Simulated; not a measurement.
The einsteinium ion Es39+, 60 electrons, occupied as [Kr] 4d10 4f14. Calculated with a radial shooting solver on a logarithmic mesh with Libxc functionals: scalar-relativistic Kohn-Sham, PBEsol, spin-polarised, spherical densities, finite nucleus; Fermi nuclear charge, rms radius 5.85 fm (estimated from 0.836 A^(1/3) + 0.57 fm).

X-ray form factor f0, the Fourier transform of the density (f0(0) = 60):

| sin(theta)/lambda (1/angstrom) | f0 (electrons) |
|---|---|
| 0.05 | 59.932 |
| 0.1 | 59.728 |
| 0.15 | 59.390 |
| 0.2 | 58.922 |
| 0.25 | 58.328 |
| 0.3 | 57.614 |
| 0.4 | 55.852 |
| 0.5 | 53.701 |
| 0.6 | 51.235 |
| 0.8 | 45.683 |
| 1 | 39.839 |
| 1.25 | 32.939 |
| 1.5 | 27.113 |
| 2 | 19.344 |

Time and hardware: the run behind this took 0.19 s of wall time on one thread (processor not recorded).
